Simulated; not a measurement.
Bk+, configuration [Rn] 5f9 7s1. Calculated with a radial shooting solver on a logarithmic mesh with Libxc functionals: Dirac Kohn-Sham, LDA (Slater exchange, Perdew-Wang correlation), spin-unpolarised, spherical densities, point nucleus; open shells fill j = l - 1/2 first.

Unscreened Slater integrals over Kohn-Sham orbitals (cm^-1). Large and small components are both included.

| integral | value |
|---|---|
| F0(5f7/2,5f7/2) | 159000 |
| F2(5f7/2,5f7/2) | 76778 |
| F4(5f7/2,5f7/2) | 49500 |
| F6(5f7/2,5f7/2) | 36130 |
| F0(5f7/2,7s1/2) | 69307 |
| G3(5f7/2,7s1/2) | 4687.4 |
| F0(5f7/2,5f5/2) | 162000 |
| F2(5f7/2,5f5/2) | 78421 |
| F4(5f7/2,5f5/2) | 50624 |
| G2(5f7/2,5f5/2) | 78305 |
| G4(5f7/2,5f5/2) | 50565 |
| G6(5f7/2,5f5/2) | 36935 |
| F0(5f7/2,6p3/2) | 126110 |
| F2(5f7/2,6p3/2) | 54637 |
| G2(5f7/2,6p3/2) | 36673 |
| G4(5f7/2,6p3/2) | 26655 |
| F0(7s1/2,7s1/2) | 55134 |
| F0(7s1/2,5f5/2) | 69567 |
| G3(7s1/2,5f5/2) | 4272.2 |
| F0(7s1/2,6p3/2) | 67062 |
| G1(7s1/2,6p3/2) | 8749.3 |
| F0(5f5/2,5f5/2) | 165140 |
| F2(5f5/2,5f5/2) | 80223 |
| F4(5f5/2,5f5/2) | 51873 |
| F0(5f5/2,6p3/2) | 127530 |
| F2(5f5/2,6p3/2) | 54303 |
| G2(5f5/2,6p3/2) | 35178 |
| G4(5f5/2,6p3/2) | 25772 |
| F0(6p3/2,6p3/2) | 112030 |
| F2(6p3/2,6p3/2) | 60870 |

The run behind this took 0.31 s of wall time on one thread (processor not recorded).
